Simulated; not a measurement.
Values are calculated unless marked as measured or tabulated.
All-electron atom: Am27+ in [Xe] 4f14. Code: a radial shooting solver on a logarithmic mesh with Libxc functionals. Model: Dirac Kohn-Sham, BLYP, spin-unpolarised, spherical densities, finite nucleus; Fermi nuclear charge, rms radius 5.9048 fm.

Unscreened Slater integrals over Kohn-Sham orbitals (eV). Large and small components are both included.

integral,value
"F0(5p3/2,5p3/2)",36.720
"F2(5p3/2,5p3/2)",19.769
"F0(5p3/2,5p1/2)",38.277
"G2(5p3/2,5p1/2)",19.347
"F0(5p3/2,5s1/2)",38.629
"G1(5p3/2,5s1/2)",24.780
"F0(5p3/2,4f7/2)",44.982
"F2(5p3/2,4f7/2)",14.584
"G2(5p3/2,4f7/2)",4.3308
"G4(5p3/2,4f7/2)",4.0961
"F0(5p1/2,5p1/2)",40.195
"F0(5p1/2,5s1/2)",40.622
"G1(5p1/2,5s1/2)",28.057
"F0(5p1/2,4f7/2)",48.405
"G4(5p1/2,4f7/2)",5.2242
"F0(5s1/2,5s1/2)",41.073
"F0(5s1/2,4f7/2)",49.189
"G3(5s1/2,4f7/2)",5.7794
"F0(4f7/2,4f7/2)",75.047
"F2(4f7/2,4f7/2)",39.127
"F4(4f7/2,4f7/2)",25.369
"F6(4f7/2,4f7/2)",18.506

Run time: the calculation behind this took 0.14 s (wall time) on one thread (processor not recorded).
